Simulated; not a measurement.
Li+, 2 electrons, occupied as [He].

All-electron calculation, non-relativistic Kohn-Sham, Wu-Cohen GGA, spin-polarised, spherical densities, point nucleus. Program: a radial shooting solver on a logarithmic mesh with Libxc functionals.

Energy parts (Ry):
| part | energy |
|---|---|
| total | -14.44631 |
| kinetic | 14.36315 |
| electron-nucleus | -32.10627 |
| Hartree | 6.54566 |
| exchange-correlation | -3.24885 |

Orbitals (lengths in bohr, moments of r in powers of bohr; <r^-3> diverges for s and p1/2):
1s: occ. 2; eigenvalue (Ry) -4.42003; <1/r> 2.676

The highest occupied level is 1s at -60.138 eV. The density falls to 0.001 e/bohr^3 at r = 1.86 bohr.

Timing: the calculation behind this needed 0.04 s (wall time) on one thread (processor not recorded).
